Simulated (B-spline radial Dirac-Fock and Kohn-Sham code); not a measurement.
What relativity does to the binding energies of At⁶²⁺

System: At⁶²⁺, [Ar] 3d5.

Both columns are ΔSCF binding energies of the configuration average from a radial atomic solver: non-relativistic Hartree-Fock with a point nucleus, and Dirac-Fock with a finite nucleus and the Coulomb interaction alone, averaged over the two j levels with weights 2j+1.

| shell | Hartree-Fock (eV) | Dirac-Fock (eV) | shift (eV) | shift (%) |
| --- | --- | --- | --- | --- |
| 1s | 90068.2 | 100762.5 | +10694.26 | +11.87 |
| 2s | 18917.7 | 21914.3 | +2996.53 | +15.84 |
| 2p | 18404.5 | 19482.8 | +1078.35 | +5.86 |
| 3s | 7370.1 | 8242.0 | +871.90 | +11.83 |
| 3p | 7139.8 | 7515.6 | +375.76 | +5.26 |
| 3d | 6783.9 | 6826.6 | +42.63 | +0.63 |

Relativity binds 1s, 2s, 2p, 3s, 3p, 3d more strongly, among those listed most of all 2s in relative terms.

Values without a named source are computed, but for edge energies of neutral atoms, which are taken from tables.
